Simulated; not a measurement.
Problem. Coulomb parameter of the 3d shell of the iron ion Fe+ in the model configuration [Ar] 3d6 4s1, as a second difference U = [E(n + 1) + E(n - 1) - 2 E(n)] / (1)^2 with all orbitals relaxed. "Bare": the charge of the atom changes with n. "Screened": the 4s shell takes up the change at fixed total charge, which measures U(3d,3d) + U(4s,4s) - 2 U(3d,4s). Calculated with a radial shooting solver on a logarithmic mesh with Libxc functionals: scalar-relativistic Kohn-Sham, PBEsol, spin-unpolarised, spherical densities, finite nucleus; Fermi nuclear charge, rms radius 3.7377 fm. Estimate both.

Solution. U(bare) = 14.111 eV, U(screened by 4s) = 3.337 eV, against the Slater integral F0(3d,3d) = 22.950 eV with frozen orbitals.

Timing: 5 timed runs behind this needed 0.05 to 0.06 s of wall time each (median 0.05 s), on one thread (processor not recorded).
